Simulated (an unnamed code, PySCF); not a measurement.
Pair of molecules: HF (SMILES F) (first 2 atoms) with H4OSi (SMILES O[SiH3]); geometry from B3LYP-D3(BJ)/def2-TZVP.
(charge 0, multiplicity 1):
```xyz
8

F      1.01146    -1.02786     0.18954
H      0.84095    -0.83434     1.09638
O      0.50999    -0.47297     2.71546
Si    -0.69318     0.55012     3.26297
H      1.06277    -0.93008     3.35511
H     -1.66406    -0.19798     4.09225
H     -1.32965     1.07431     2.04330
H     -0.10703     1.64231     4.07138
```

Quantity: the interaction energy.

Monomers are frozen at their geometry in the pair; levels with a basis set take the counterpoise correction.

Frozen-core correlation. CBS: X⁻³ extrapolation of the correlation energy, Hartree–Fock from the larger set.

Run with the unnamed code (Gaussian basis) for Hartree–Fock, density functionals and correlated methods; PySCF for the dispersion terms. Values without a source in brackets are computed.

Costs are ratios of core time to PBE/def2-TZVPPD (roughly 4 s), for whole runs (searches for the state included, and forces where a run took them) on one shared machine, so rough; each difference counts from -8.42 kcal/mol (MP2/CBS(aug-cc-pV(T+d)Z, aug-cc-pV(Q+d)Z) + ΔCCSD(T)/aug-cc-pV(D+d)Z, a level with limits of its own).

| level | basis functions | cost | difference (kcal/mol) |
|---|---|---|---|
| PBE/def2-TZVPPD | 213 | ×1 | 0.17 |
| PBE-D3(BJ)/def2-TZVPPD | 213 | ×1 | -0.45 |
| BLYP/def2-TZVPPD | 213 | ×1 | 1.21 |
| BHLYP/def2-TZVPPD | 213 | ×1 | -0.55 |
| BHLYP-D3(BJ)/def2-TZVPPD | 213 | ×1 | -1.31 |
| PBE0-D3(BJ)/def2-TZVPPD | 213 | ×1 | -0.72 |
| B3LYP-D3(BJ)/def2-TZVPPD | 213 | ×1 | -0.67 |
| r2SCAN/def2-TZVPPD | 213 | ×2 | -0.29 |
| r2SCAN-D3(BJ)/def2-TZVPPD | 213 | ×2 | -0.50 |
| CAM-B3LYP/def2-TZVPPD | 213 | ×2 | -0.74 |
| wB97M-V/def2-TZVPPD | 213 | ×4 | -0.05 |
| CCSD(T)/aug-cc-pV(D+d)Z | 123 | ×6 | 1.14 |

The cheapest listed level whose difference stays within 0.25 kcal/mol: PBE/def2-TZVPPD (0.17 kcal/mol, cost ×1).

The unnamed code is a quantum-chemistry and plane-wave program.
